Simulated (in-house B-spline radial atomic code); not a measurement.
A calculation on Pa VI (Pa5+): its settings, and results tabulated from the run. Computed with an all-electron radial atomic-structure program (B-spline basis): scalar-relativistic (X2C) TPSSh, spin-polarised, spherical fractional occupations, exact exchange averaged over the configuration, Fermi nucleus of rms radius 5.69952 fm.

Command:
```bash
python run_scf.py task.json out
```
Settings (nuclear radius in fm, mass in u):
```
Z                91
configuration    [Xe] 4f14 5d10 6s2 6p6
hamiltonian      x2c
method           tpssh
spin_polarised   True
nucleus          fermi
rms_radius       5.69952
atomic_mass      231.03588
speed_of_light   137.035999084
exact_exchange   averaged over the configuration
```

Output (hartree, bohr):
```
 radial grid: 70 intervals, B-splines of order 8, outer radius 33.6842 bohr

 iter        energy (Eh)    residual
    1      -27209.711480    1.56e-01
    2      -27209.718839    2.37e-03
    3      -27209.718886    7.88e-04
    4      -27209.718887    3.50e-04
    5      -27209.718887    2.80e-05
    6      -27209.718887    6.52e-06
    7      -27209.718887    2.92e-06
    8      -27209.718887    6.78e-07

 total energy                    -27209.71889
 kinetic                           33137.9875
 electron-nucleus                 -69905.4556
 Hartree                           10030.5934
 exact exchange                      -46.6667
 exchange-correlation               -426.1774

 orbital      occ     eigenvalue          <r>       <r^2>       <1/r>       r_max
 1s up      1.000     -4137.9627    0.0129397 0.000241535     138.493    0.007216
 1s down    1.000     -4137.9627    0.0129397 0.000241535     138.493    0.007216
 2s up      1.000      -772.4785    0.0572426  0.00395593      33.085     0.04889
 2s down    1.000      -772.4785    0.0572426  0.00395593      33.085     0.04889
 2p up      3.000      -649.6763     0.053291  0.00349811     24.4143     0.04097
 2p down    3.000      -649.6763     0.053291  0.00349811     24.4143     0.04097
 3s up      1.000      -196.2624     0.149545   0.0257544     11.6916       0.139
 3s down    1.000      -196.2624     0.149545   0.0257544     11.6916       0.139
 3p up      3.000      -161.8159     0.153023   0.0272911     9.43177      0.1408
 3p down    3.000      -161.8159     0.153023   0.0272911     9.43177      0.1408
 3d up      5.000      -129.1487     0.140196   0.0229862     8.54372      0.1154
 3d down    5.000      -129.1487     0.140196   0.0229862     8.54372      0.1154
 4s up      1.000       -51.4001     0.325795    0.119939     4.90011      0.3102
 4s down    1.000       -51.4001     0.325795    0.119939     4.90011      0.3102
 4p up      3.000       -40.0391     0.348907    0.138402     4.10559      0.3294
 4p down    3.000       -40.0391     0.348907    0.138402     4.10559      0.3294
 4d up      5.000       -27.7538     0.364155    0.152715     3.64624       0.334
 4d down    5.000       -27.7538     0.364155    0.152715     3.64624       0.334
 5s up      1.000       -12.9572     0.683255    0.521569     2.12568      0.6482
 5s down    1.000       -12.9572     0.683255    0.521569     2.12568      0.6482
 5p up      3.000        -9.4338     0.763629    0.653997     1.79041      0.7155
 5p down    3.000        -9.4338     0.763629    0.653997     1.79041      0.7155
 4f up      7.000       -14.9843     0.362384    0.153986     3.28535      0.2911
 4f down    7.000       -14.9843     0.362384    0.153986     3.28535      0.2911
 5d up      5.000        -5.4732     0.898447    0.915396     1.47271       0.812
 5d down    5.000        -5.4732     0.898447    0.915396     1.47271       0.812
 6s up      1.000        -3.5565      1.46126     2.37268    0.920973       1.366
 6s down    1.000        -3.5565      1.46126     2.37268    0.920973       1.366
 6p up      3.000        -2.6089      1.70919     3.24978    0.760138       1.584
 6p down    3.000        -2.6089      1.70919     3.24978    0.760138       1.584
```

Run time, properties included: 1.4 s on 1 thread of Arm Neoverse N1, with other jobs on the host.

One-electron X2C: radii and densities carry no picture-change correction, so inner-shell <1/r> comes out high (for 1s by about 2 % at Z = 33, 5 % at 54, 10 % at 75, 30 % at 118) and <r> low.
